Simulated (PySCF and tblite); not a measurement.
Results of a calculation; reference values are marked as such.
Molecule: C₃H₁₁NOSi₂, numbered as in [OH:1][Si@@H:2]1[CH2:3][SiH2:4][CH2:5][CH2:6][NH:7]1.

The mean out-of-plane torsion at N7 (0° is planar) is held and the rest relaxed at GFN2-xTB. Energies: BHandHLYP/pcSseg-1 + D3(BJ). (tblite 0.8, PySCF 2.14.)

GFN2-xTB profile:

(out-of-plane angle °, kcal/mol): (-31, 2.27), (-24, 1.47), (-17, 1.31), (-9, 1.44), (0, 1.39), (9, 0.94), (18, 0.29), (25, 0.00), (31, 0.45)

Question: Give the DFT energy and dipole along the out-of-plane angle.

Answer: 
```csv
out-of-plane angle °,E kcal/mol,dipole D
-31,1.68,2.15
-24,0.74,2.19
-17,0.40,2.20
-9,0.42,2.16
0,0.56,2.04
9,0.36,1.86
18,0.05,1.61
25,0.00,1.36
31,0.68,1.13
```

Question: Where is the lowest sampled point, and what does the planar form cost?

Answer: At 25°; the point at 0° lies 0.56 kcal/mol above it.

The calculation behind this (18 atoms in its input) took 3.2 min on one thread of Arm Neoverse V2, with a peak memory of 0.87 GiB. The host was shared, so the time is rough.
